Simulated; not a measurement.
Species: In13Sb13H30 nanodot, charge 0, multiplicity 1, gas phase. Level: PBE-D3(BJ)/def2-SVP. def2 core potentials replace the inner electrons of In, Sb. The geometry has C3v symmetry (within 0.05 Å) and had no frequency check at the DFT level, so a distortion to lower symmetry isn't ruled out. 1 Ha = 27.2114 eV.

```csv
state (all at the geometry of the parent),total energy (Ha)
"parent, N electrons",-5613.59953
N − 1 electrons,-5613.34953
N + 1 electrons,-5613.66892
```

The Kohn–Sham HOMO–LUMO gap of the parent is 2.55 eV, and the atom farthest from the centroid lies 7.3 Å from it.

Problem. Work out the vertical ionisation energy, the vertical electron affinity and the fundamental gap. Read what the fundamental gap exceeds the Kohn–Sham gap by as a charging energy e²/C, and give C and the radius of a conducting sphere of that capacitance.

Solution. IE = E(N − 1) − E(N) = 0.25000 Ha = 6.80 eV. EA = E(N) − E(N + 1) = 0.06939 Ha = 1.89 eV. Both are measured against an electron at rest far away. Fundamental gap IE − EA = 4.91 eV. The basis has no diffuse functions, which puts the anion too high, so the affinity is too small and the gap too large. Charging energy U = 4.91 − 2.55 = 2.36 eV. C = e²/U = 0.1602 aF·eV / 2.36 eV = 0.068 aF. A sphere has C = 4πε₀R, so R = 14.40 eV·Å / U = 6.1 Å, against 7.3 Å to the farthest nucleus. The reading is a model: it holds as far as a semilocal functional adds the electron as a classical charge, and a dielectric around the species lowers U.
